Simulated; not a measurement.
Ideal-gas functions of ClFH3NSn, SMILES `[NH2][SnH]([F])[Cl]` at 800 K and 1 bar, from a frequency run at PBE0-D4/def2-TZVP.

Molar mass 190.19 g/mol, point group C1 (symmetry number 1), electronic degeneracy 1, moments of inertia 118.214, 213.529, 275.982 u Å². Harmonic wavenumbers (cm⁻¹, unscaled): 88, 138, 161, 179, 387, 530, 553, 565, 621, 668, 871, 1564, 2008, 3543, 3640.

Use S(trans) = R[1.5 ln M + 2.5 ln T − 1.1517]; rotational temperatures θ = 24.2544 K / I; S(rot) = R[ln(√π/σ · √(T³/θAθBθC)) + 1.5]; for each mode x = 1.438777 ν̃/T, S = R[x/(eˣ − 1) − ln(1 − e⁻ˣ)] and H = RT x/(eˣ − 1); 1 cm⁻¹ = 0.0119627 kJ/mol; R = 8.31446 J/(mol·K).

**Question.** By hand: the entropy, in J/(mol·K).

**Answer.** Translation 194.8. Rotation: θ = 0.2052, 0.1136, 0.0879 K, giving 126.3. Vibration, mode by mode: 23.65, 19.92, 18.65, 17.77, 11.49, 9.02, 8.69, 8.53, 7.81, 7.27, 5.38, 2.01, 1.06, 0.10, 0.09, in all 141.5. Electronic 0.0. Sum 462.6 J/(mol·K).

**Question.** By hand: H − E and G − E in kJ/mol, counted from the electronic energy.

**Answer.** Zero-point energy ½ × 15516 × 0.0119627 = 92.8; thermal vibration 51.5; translation, rotation and pV give 4 RT = 26.6. H − E = 170.9 kJ/mol, and G − E = 170.9 − 800 × 462.6/1000 = -199.2 kJ/mol.

Vibration gives 31 % of the entropy, 43.6 J/(mol·K) of it from the modes under 150 cm⁻¹: soft modes count most, and the harmonic formula is weakest for them. The sum counts one conformer and one mirror image; others add a mixing term.

Wall times of runs on this molecule (7 atoms): PBE0-D4/def2-TZVP relaxation, 83 s; PBE0-D4/def2-TZVP vibrational analysis, 2.2 min. They ran on 2 threads (processor not recorded). The program was a development build.
